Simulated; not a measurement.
Reaction (ligand exchange at the Si–C bond): `BC[SiH2]F` + orthosilicic acid → `O[Si](O)(O)O[SiH2]F` + `BC`

Program: an electronic-structure code. Geometries: PBE0-D4/def2-TZVP. ΔE: electronic, gas phase. CCSD(T)/CBS adds triple-zeta CCSD(T) − MP2 to the extrapolated MP2 energy (def2 sets, frozen cores). This one scheme is used for every species. DFT in def2-TZVPP. B3LYP here is the variant with VWN-RPA as its local correlation; programs differ in this. Each species was taken in one conformer, which may not be the lowest.

(1) Is it downhill or uphill in electronic energy at CCSD(T)/CBS, and by how much? (Best estimate.)

(2) What do these levels give: r2SCAN-D4, B3LYP-D4, r2SCANh-D4, B2PLYP, PBE0, RPA@PBE/def2-TZVPP, CCSD(T)/def2-SVP, MP2/def2-TZVPP, CCSD(T)/def2-TZVPP, MP2/def2-QZVPP, HF/CBS(def2), MP2/CBS(def2)? (Best estimate.)

Largest T1 diagnostic among the species: 0.012.

Answers

(1) The calculation gave: Downhill: ΔE = -108.6 kJ/mol.

(2) Computed: r2SCAN-D4 -106.5, B3LYP-D4 -113.5, r2SCANh-D4 -107.5, B2PLYP -112.1, PBE0 -98.7, RPA@PBE/def2-TZVPP -107.6, CCSD(T)/def2-SVP -107.5, MP2/def2-TZVPP -108.4, CCSD(T)/def2-TZVPP -108.5, MP2/def2-QZVPP -109.2, HF/CBS(def2) -134.1, MP2/CBS(def2) -108.4 kJ/mol.

In def2-TZVPP, CCSD(T) changes the Hartree–Fock value by +22.9 kJ/mol (the triples alone add +3.3 kJ/mol) and MP2 changes it by +23.0 kJ/mol. Leaving LDA and LC-ωPBE aside and taking each functional with its dispersion term where it has one, the values, not all of them listed here, spread over 28.0 kJ/mol, from BHLYP-D4 to revPBE-D4.

Wall times of runs on species here (7 to 12 atoms): revPBE-D4/def2-TZVPP single point (4 runs), 1.2 to 14 s each on 2 threads, plus one NVIDIA H100 GPU for one of the runs; PBE0-D4/def2-TZVP vibrational analysis (3 runs), 38 s to 4.1 min each on 2 threads. The processor was Arm Neoverse V2 (where recorded). Some hosts and some GPUs were shared, so the times are rough. The program was a development build.
